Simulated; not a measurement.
Ce2+, configuration [Kr] 4d10 4f3 5s1 5p6 (not the ground configuration).

Method: Dirac Kohn-Sham, XLYP, spin-unpolarised, spherical densities, finite nucleus; open shells are shared between the two j in proportion to 2j + 1; Fermi nuclear charge, rms radius 4.8771 fm; computed with a radial shooting solver on a logarithmic mesh with Libxc functionals.

Energy parts (hartree):
total: -8864.2182
kinetic: 9509.1227
electron-nucleus: -21578.7644
Hartree: 3417.0148
exchange-correlation: -211.5913

Orbitals (lengths in bohr, moments of r in powers of bohr):
orbital	occ.	eigenvalue (hartree)	<r^4>
1s1/2	2	-1479.003	1.775e-06
2s1/2	2	-236.8441	0.0002920
2p1/2	2	-223.6569	0.0001837
2p3/2	4	-207.2323	0.0002290
3s1/2	2	-51.04541	0.01191
3p1/2	2	-45.45675	0.01108
3p3/2	4	-42.22794	0.01310
3d3/2	4	-32.45131	0.01002
3d5/2	6	-31.75731	0.01056
4s1/2	2	-10.42299	0.3111
4p1/2	2	-8.35286	0.3673
4p3/2	4	-7.66687	0.4334
4d3/2	4	-4.27493	0.6918
4d5/2	6	-4.15625	0.7303
5s1/2	1	-1.82708	10.77
5p1/2	2	-1.28126	18.38
5p3/2	4	-1.18740	22.20
5d3/2	0	-0.50512	122.1
5d5/2	0	-0.49731	128.9
6s1/2	0	-0.49481	363.5
4f5/2	1.28571	-0.44190	18.00
4f7/2	1.71429	-0.43217	19.46

The highest occupied level is 4f7/2 at -11.760 eV. The configuration is held as typed, so some empty levels lie below it. Summed over all electrons, <r^2> = 44.27 bohr^2, which gives a Langevin (diamagnetic) susceptibility term of -35.1 x 10^-6 cm^3/mol. The electron density at the nucleus is 3.83e+05 e/bohr^3. The density falls to 0.001 e/bohr^3 at r = 3.79 bohr.

Time and hardware: the calculation behind this needed 0.19 s (wall time) on one thread (processor not recorded).
